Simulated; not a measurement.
Input file for the program: R-wB97M-V/def2-TZVPP on CH3BO (SMILES B.[C-]#[O+]), atoms moved off the minimum.

Input:
```yaml
crystal:
  periodic: [false, false, false]
  atoms:
    - {symbol: B, position_ang: [-1.20577003, -0.11644148, -0.33245138]}
    - {symbol: H, position_ang: [-1.88837656, -0.48618604, 0.49983079]}
    - {symbol: H, position_ang: [-1.54361338, 1.09714306, -0.73973578]}
    - {symbol: H, position_ang: [-1.21440950, -0.83174548, -1.27761030]}
    - {symbol: O, position_ang: [1.24575849, 0.13461159, 0.45314433]}
    - {symbol: C, position_ang: [0.21293050, -0.04499946, 0.06611192]}
basis:
  gaussian:
    orbitals: def2-TZVPP
hamiltonian:
  xc: {name: wB97M-V}
scf: {lower_state_search: off}
output: {forces: true}
```

It printed:

```
Functional definition: wB97M-V
[...]
these checks for a lower state are left out or cut short: stability, starts, cluster_reference, orbital_swaps, neighbouring_geometries, increment
integrals: 0.05 GiB planned
677 factors; their error is unknown
integrals: 0.08 GiB planned
175 factors; integrals over basis functions are off by at most 2.2e-5 eV
mean field: 0.51 GiB planned
mean field evaluation 1: about -3806.4738 eV, gradient 3.1e1 eV
mean field evaluation 2: about -3806.8938 eV, gradient 3.1e1 eV
mean field evaluation 4: about -3808.3855 eV, gradient 1.1e0 eV
mean field evaluation 8: about -3808.3946 eV, gradient 2.6e-1 eV
mean field evaluation 16: about -3808.3947 eV, gradient 3.7e-5 eV
mean field -3808.39472868 eV, -139.9559248562 hartree, gradient 3.7e-6 eV, S^2 0.000000; 0 other end points of the search recorded, 0 dependent functions left out
the calculation of the forces begins
reference -3808.39477125 eV, -139.9559264206 hartree; 11, 11 occupied and 124, 124 virtual orbitals, 677 factors
Total energy: -3808.39477125 eV, -139.9559264206 hartree
Atom 0 at    -1.205770    -0.116441    -0.332451 Å, force    -1.164301     1.924642    -2.433923 eV/Å
Atom 1 at    -1.888377    -0.486186     0.499831 Å, force    -0.614606    -0.518020     1.328557 eV/Å
Atom 2 at    -1.543613     1.097143    -0.739736 Å, force     0.840575    -1.658190     0.712413 eV/Å
Atom 3 at    -1.214409    -0.831745    -1.277610 Å, force    -0.015858    -0.324770    -0.378679 eV/Å
Atom 4 at     1.245758     0.134612     0.453144 Å, force     1.260008    -0.175331     0.076158 eV/Å
Atom 5 at     0.212930    -0.044999     0.066112 Å, force    -0.305818     0.751668     0.695473 eV/Å
Dipole moment:     0.319169    -0.025046     0.098870 e Å
Checks for a lower state left out: stability, starts, cluster_reference, orbital_swaps, neighbouring_geometries, increment
```

Self-consistency was reached.

Cost: roughly 5 core-seconds.
